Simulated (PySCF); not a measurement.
Atom-mapped SMILES (the numbers label the heavy atoms): `[CH3:1][NH:2][Si@@H:3]([CH3:4])[c:5]1[cH:6][cH:7][cH:8][cH:9][n:10]1`. Each H is labelled by its parent atom.

[PySCF 2.14: geometry from GFN2-xTB; GIAO PBE0/pcSseg-1 shieldings; non-relativistic; one computed conformer; no solvent model; equivalent nuclei averaged]

Task: Predict the 2D correlation tables (HSQC, COSY, HMBC).

Result: 

HSQC (one-bond C–H):
| δH | δC |
| --- | --- |
| 8.99 (H(C9)) | 155.0 (C9) |
| 7.85 (H(C7)) | 139.6 (C7) |
| 7.61 (H(C6)) | 135.3 (C6) |
| 7.36 (H(C8)) | 128.1 (C8) |
| 2.95 (H(C1)) | 30.6 (C1) |
| 0.23 (H(C4)) | 0.7 (C4) |

COSY cross peaks (H two or three bonds apart, from the bond graph; peaks can be absent where the dihedral angle is near 90°):
| δH | δH |
| --- | --- |
| 8.99 (H(C9)) | 7.36 (H(C8)) |
| 7.85 (H(C7)) | 7.61 (H(C6)) |
| 7.85 (H(C7)) | 7.36 (H(C8)) |
| 5.44 (H(Si3)) | 0.23 (H(C4)) |

HMBC (two and three bonds, from the bond graph):
| δH | δC |
| --- | --- |
| 8.99 (H(C9)) | 170.2 (C5), 139.6 (C7), 128.1 (C8) |
| 7.85 (H(C7)) | 170.2 (C5), 155.0 (C9), 135.3 (C6), 128.1 (C8) |
| 7.61 (H(C6)) | 170.2 (C5), 139.6 (C7), 128.1 (C8) |
| 7.36 (H(C8)) | 155.0 (C9), 139.6 (C7), 135.3 (C6) |
| 5.44 (H(Si3)) | 170.2 (C5), 135.3 (C6), 30.6 (C1), 0.7 (C4) |
| 0.23 (H(C4)) | 170.2 (C5) |

δ = σ(ref) − σ, references computed at the same level: ¹H (31.72 ppm) and ¹³C (186.93 ppm) vs TMS.

OH/NH shifts are gas-phase values; hydrogen bonding in solution moves them, usually downfield. Shifts are as computed. Against solution values, carbons near 30 ppm lie about +3 ppm off and those near 130 ppm about +5 ppm. Of 1309 compounds with measured shifts, 239 miss one by over three times the rms of a fit or turn the order of signals round; such compounds aren't used in these exercises.

Cost: the PBE0/pcSseg-1 NMR shielding run behind this (22 atoms in its input) took 61 s of wall time on one thread of Arm Neoverse V1, with a peak memory of 1.1 GiB. The host was shared with other jobs, which can slow a run.
